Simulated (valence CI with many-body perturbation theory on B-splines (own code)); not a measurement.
## E1 line list for Ra55+

Method: relativistic CI+MBPT: five valence electrons over a frozen Dirac-Fock core [Ar] 3d10, radial functions for each j: 11 s, 11 p, 10 d, 8 f, 5 g, 2 h, with the one-electron correlation potential Σ1 (screened to all orders), the two-electron term Σ2, the three-electron term Σ3, Breit, model QED; selected single and double excitations, second order for the rest, scaled by the run's own slope (own B-spline code, finite nucleus).

No measured spectrum was set against this ion. As an estimate, large intervals hold to a few tenths of a per cent, small ones and those within an open d or f shell to about a per cent. Among the levels kept, up to 2100 cm⁻¹ of a level comes from second order outside the variational space, and about a tenth of that is noise between levels of different J, which matters for small intervals.

Lines 151 to 200 of 578 in falling wavelength, among levels below 7507.8 × 10³ cm⁻¹, chosen from the strongest by gf and those to the six lowest levels. Wavelengths and rates use the calculated energies. Electric multipoles are in the length gauge, E1 and E2 with the static RPA response of the core. Weak lines are less certain than strong ones. Lines between different terms over intervals too small for the method are left out, as are lines whose strength nearly cancels. Where a level lies close to another of its J and parity, the split of strength between their lines is uncertain. The highest levels of a list are the least certain.

Levels are named by their leading jj configuration (3d3/2^4 stands for four electrons in 3d with j = 3/2), which in mixed levels can hold well under half, so a name can repeat and another be missing. Letters in brackets count levels of one name in rising energy.

```csv
λ vac (nm),Upper,Lower,A (s⁻¹),S (a.u.)
4.882,(4s^2 4p3/2^2 4d5/2) J=1/2,(4s^2 4p3/2^3) J=3/2,2.22e+11,2.55e-02
4.879,(4s^2 4p1/2 4p3/2 4f7/2) J=9/2 [a],(4s^2 4p1/2 4p3/2 4d5/2) J=7/2 [a],4.04e+11,2.31e-01
4.869,(4s 4p1/2^2 4d5/2^2) J=3/2,(4s 4p1/2^2 4p3/2 4d5/2) J=5/2 [b],1.33e+11,3.03e-02
4.858,(4s^2 4p1/2 4p3/2 4f7/2) J=5/2 [b],(4s^2 4p1/2 4p3/2 4d5/2) J=5/2 [a],2.93e+11,9.96e-02
4.857,(4s 4p1/2^2 4p3/2 4f7/2) J=9/2 [b],(4s 4p1/2^2 4p3/2 4d5/2) J=7/2 [a],2.69e+11,1.52e-01
4.855,(4s^2 4p1/2 4p3/2 4d5/2) J=3/2 [a],(4s^2 4p1/2 4p3/2^2) J=5/2,4.01e+10,9.05e-03
4.850,(4s 4p1/2 4p3/2^2 4d5/2) J=3/2 [a],(4s 4p1/2 4p3/2^3) J=5/2,1.49e+11,3.37e-02
4.847,(4s^2 4p1/2 4d3/2 4d5/2) J=7/2 [a],(4s^2 4p1/2 4p3/2 4d3/2) J=7/2,1.20e+11,5.40e-02
4.844,(4s^2 4p1/2 4d5/2^2) J=3/2,(4s^2 4p1/2 4p3/2 4d5/2) J=1/2,4.44e+11,9.97e-02
4.839,(4s 4p1/2^2 4d3/2 4d5/2) J=7/2 [a],(4s 4p1/2^2 4p3/2 4d3/2) J=7/2,6.06e+10,2.71e-02
4.838,(4s 4p1/2 4p3/2^2 4d5/2) J=1/2 [a],(4s 4p1/2 4p3/2^3) J=3/2 [a],2.16e+11,2.41e-02
4.836,(4s 4p1/2^2 4d5/2^2) J=9/2,(4s 4p1/2^2 4p3/2 4d5/2) J=7/2 [b],4.52e+11,2.52e-01
4.833,(4s 4p1/2^2 4p3/2 4f7/2) J=9/2 [a],(4s 4p1/2^2 4p3/2 4d5/2) J=9/2,1.65e+11,9.17e-02
4.829,(4s 4p1/2^2 4d5/2^2) J=7/2,(4s 4p1/2^2 4p3/2 4d5/2) J=5/2 [b],1.06e+12,4.72e-01
4.827,(4s 4p1/2^2 4p3/2 4f7/2) J=5/2 [b],(4s 4p1/2^2 4p3/2 4d5/2) J=3/2 [a],1.24e+11,4.14e-02
4.811,(4s 4p1/2^2 4d5/2^2) J=3/2,(4s 4p1/2^2 4p3/2 4d5/2) J=3/2 [b],2.58e+11,5.67e-02
4.809,(4s 4p1/2 4p3/2^2 4d5/2) J=7/2 [b],(4s 4p1/2 4p3/2^3) J=5/2,5.34e+10,2.35e-02
4.808,(4s^2 4p1/2 4d5/2^2) J=3/2,(4s^2 4p1/2 4p3/2 4d5/2) J=3/2 [b],8.62e+10,1.89e-02
4.807,(4s^2 4p1/2 4d5/2^2) J=5/2,(4s^2 4p1/2 4p3/2 4d5/2) J=3/2 [b],4.98e+11,1.64e-01
4.806,(4s^2 4p1/2 4p3/2 4d5/2) J=5/2 [a],(4s^2 4p1/2 4p3/2^2) J=5/2,2.46e+11,8.08e-02
4.799,(4s^2 4p1/2 4p3/2 4f7/2) J=3/2,(4s^2 4p1/2 4p3/2 4d5/2) J=3/2 [a],3.22e+11,7.03e-02
4.799,(4s 4p1/2^2 4d3/2 4d5/2) J=1/2,(4s 4p1/2^2 4p3/2 4d3/2) J=1/2 [b],3.82e+11,4.17e-02
4.784,(4s 4p1/2^2 4d3/2 4d5/2) J=5/2 [b],(4s 4p1/2^2 4p3/2 4d3/2) J=3/2 [b],1.85e+11,5.99e-02
4.783,(4s^2 4p1/2 4p3/2 4f5/2) J=7/2 [b],(4s^2 4p1/2 4p3/2 4d5/2) J=7/2 [a],1.17e+11,5.07e-02
4.781,(4s^2 4p1/2 4p3/2 4f7/2) J=9/2 [b],(4s^2 4p1/2 4p3/2 4d5/2) J=7/2 [a],5.32e+10,2.87e-02
4.778,(4s^2 4p1/2 4d3/2 4d5/2) J=7/2 [b],(4s^2 4p1/2 4p3/2 4d3/2) J=5/2 [b],6.97e+10,3.00e-02
4.777,(4s^2 4p1/2 4d3/2 4d5/2) J=9/2,(4s^2 4p1/2 4p3/2 4d3/2) J=7/2,1.79e+11,9.65e-02
4.774,(4s^2 4p1/2 4p3/2 4f5/2) J=5/2 [b],(4s^2 4p1/2 4p3/2 4d3/2) J=3/2 [b],1.27e+11,4.08e-02
4.768,(4s^2 4p1/2 4p3/2 4f5/2) J=5/2 [a],(4s^2 4p1/2 4p3/2 4d3/2) J=5/2 [b],7.70e+10,2.47e-02
4.760,(4s 4p1/2^2 4d3/2 4d5/2) J=3/2 [b],(4s 4p1/2^2 4p3/2 4d3/2) J=3/2 [b],2.26e+11,4.82e-02
4.760,(4s 4p1/2^2 4p3/2 4f7/2) J=7/2 [b],(4s 4p1/2^2 4p3/2 4d5/2) J=5/2 [a],6.42e+10,2.74e-02
4.755,(4s^2 4p1/2 4d5/2^2) J=9/2,(4s^2 4p1/2 4p3/2 4d5/2) J=7/2 [b],1.13e+12,5.99e-01
4.752,(4s^2 4p1/2 4d5/2^2) J=7/2,(4s^2 4p1/2 4p3/2 4d5/2) J=7/2 [b],7.41e+10,3.14e-02
4.750,(4s 4p1/2^2 4d5/2^2) J=3/2,(4s 4p1/2^2 4p3/2 4d5/2) J=1/2,4.23e+11,8.94e-02
4.746,(4s^2 4p1/2 4d5/2^2) J=5/2,(4s^2 4p1/2 4p3/2 4d5/2) J=7/2 [b],1.58e+11,5.01e-02
4.731,(4s 4p1/2^2 4d3/2 4d5/2) J=9/2,(4s 4p1/2^2 4p3/2 4d3/2) J=7/2,1.39e+11,7.29e-02
4.729,(4s^2 4p1/2 4p3/2 4f5/2) J=5/2 [b],(4s^2 4p1/2 4p3/2 4d3/2) J=5/2 [b],5.42e+10,1.70e-02
4.729,(4s^2 4p1/2 4d5/2^2) J=7/2,(4s^2 4p1/2 4p3/2 4d5/2) J=5/2 [b],1.30e+12,5.42e-01
4.729,(4s 4p1/2^2 4d5/2^2) J=1/2,(4s 4p1/2^2 4p3/2 4d5/2) J=3/2 [b],6.41e+11,6.69e-02
4.727,(4s^2 4p1/2 4p3/2 4d5/2) J=3/2 [a],(4s^2 4p1/2 4p3/2^2) J=3/2,3.37e+11,7.02e-02
4.723,(4s^2 4p1/2 4d5/2^2) J=3/2,(4s^2 4p1/2 4p3/2 4d5/2) J=5/2 [b],9.46e+10,1.97e-02
4.721,(4s 4p1/2 4p3/2^2 4d5/2) J=5/2 [a],(4s 4p1/2 4p3/2^3) J=3/2 [a],5.49e+10,1.71e-02
4.716,(4s 4p1/2^2 4p3/2 4d5/2) J=5/2 [a],(4s 4p1/2^2 4p3/2^2) J=5/2,3.76e+11,1.17e-01
4.715,(4s^2 4p1/2 4d3/2 4d5/2) J=7/2 [a],(4s^2 4p1/2 4p3/2 4d3/2) J=5/2 [a],2.26e+11,9.35e-02
4.713,(4s 4p1/2^2 4d3/2 4d5/2) J=7/2 [a],(4s 4p1/2^2 4p3/2 4d3/2) J=5/2 [a],2.39e+11,9.88e-02
4.693,(4s^2 4p1/2 4d3/2 4d5/2) J=5/2,(4s^2 4p1/2 4p3/2 4d3/2) J=3/2 [a],1.88e+11,5.76e-02
4.687,(4s 4p1/2^2 4p3/2 4f7/2) J=5/2 [b],(4s 4p1/2^2 4p3/2 4d5/2) J=5/2 [a],2.85e+11,8.69e-02
4.686,(4s^2 4p1/2 4d5/2^2) J=1/2,(4s^2 4p1/2 4p3/2 4d5/2) J=1/2,3.28e+11,3.33e-02
4.686,(4s 4p1/2 4p3/2^2 4d5/2) J=3/2 [b],(4s 4p1/2 4p3/2^3) J=5/2,2.43e+11,4.93e-02
4.686,(4s^2 4p1/2^2 4d5/2) J=5/2,(4s^2 4p1/2^2 4p3/2) J=3/2,5.27e+11,1.60e-01
```

A run of the calculation behind this took 5.4 min (wall time) on one thread of Arm Neoverse V1. The host was shared with other jobs, which can slow a run.
